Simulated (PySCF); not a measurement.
Method: PBE0-D3(BJ)/def2-TZVP in PySCF. Gas-phase values, no solvent. One relaxed conformer stands for a flexible species; it need not be the lowest. Excitations are Tamm–Dancoff values on a coarser integration grid. The basis has no diffuse functions, so Rydberg states are missing or too high.

Reference species (SMILES): `CCC=[SiH2]` (C–C–C–Si torsion 119°) (neutral, multiplicity 1).

```json
{
 "LUMO": "-1.05 eV",
 "S1 oscillator strength": "0.466",
 "T1 excitation (TDA)": "2.43 eV"
}
```

After one change: the LUMO rises by 0.44 eV; the S1 oscillator strength drops by 0.142; the T1 excitation (TDA) increases by 0.40 eV.

### Question
Name the change that produced these shifts. The new species is one of these.
A. `C=[Si](C)C`
B. `C=[SiH]CC` (C–Si–C–C torsion 0°)
C. `C/C=C\[SiH3]`
D. `C/C=C/[SiH3]`

### Answer
B, `C=[SiH]CC` (C–Si–C–C torsion 0°)
